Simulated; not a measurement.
Reactions of HLiO (`[Li][OH]`).

Isolated molecules relaxed with PBE0-D4/def2-TZVP; ΔE leaves out vibrations. CCSD(T)/CBS is the MP2 limit (def2-TZVPP, def2-QZVPP) plus CCSD(T) − MP2 in def2-TZVPP, frozen cores. This one scheme is used for every species, atoms too. Functionals use def2-TZVPP. Open shells (•) are unrestricted, without spin–orbit coupling. Spin–orbit coupling would lower the free atoms: a little for Cl, F, O. Elements past krypton have def2 core potentials. Bonds to Br, I, Li are less sure, by a few kJ/mol each and by 10 to 20 or more in all where they break to atoms, as the def2 sets lack core-valence functions. Scalar relativity is left out up to krypton.

```tsv
reaction	CCSD(T)/CBS(def2) (kcal/mol)
`[Li][OH]` + HBr → `[Li][Br]` + H₂O	-29.7
`[Li][OH]` + H₂S → `[Li][SH]` + H₂O	?
`[Li][OH]` + H–F → `[Li][F]` + H₂O	-16.6
`[Li][OH]` + HI → `[Li][I]` + H₂O	-30.1
`[Li][OH]` + F• → `[Li][O]`• + H–F	?
`[Li][OH]` → H• + `[Li][O]`•	129.0
`[Li][OH]` + `CNC` → `[Li][N](C)C` + H₂O	?
`[Li][OH]` → H• + Li• + O•	213.7
`[Li][OH]` → Li• + `[OH]`•	106.1
`[Li][OH]` + Cl• → `[Li][O]`• + HCl	21.3
```

Q: Fill in the missing values. (An estimate is asked.)

A: Computed: `[Li][OH]` + H₂S → `[Li][SH]` + H₂O: -6.4 kcal/mol; `[Li][OH]` + F• → `[Li][O]`• + H–F: -13.5 kcal/mol; `[Li][OH]` + `CNC` → `[Li][N](C)C` + H₂O: +22.1 kcal/mol.

Largest T1 diagnostic: 0.014, for `[Li][O]`•.

Wall-clock times of runs on species here (2 to 10 atoms): PBE0-D4/def2-TZVPP single point (15 runs), 0.15 to 1.8 s each; PBE0-D4/def2-TZVP relaxation (15 runs), 0.6 to 12 s each; CCSD(T)/def2-QZVPP single point (13 runs), 0.75 to 8 s each; MP2/def2-QZVPP single point (2 runs), 12 s each. They ran on 2 threads of AMD EPYC 7R13 (where recorded). Some hosts were shared, so the times are rough. The program was a development build.
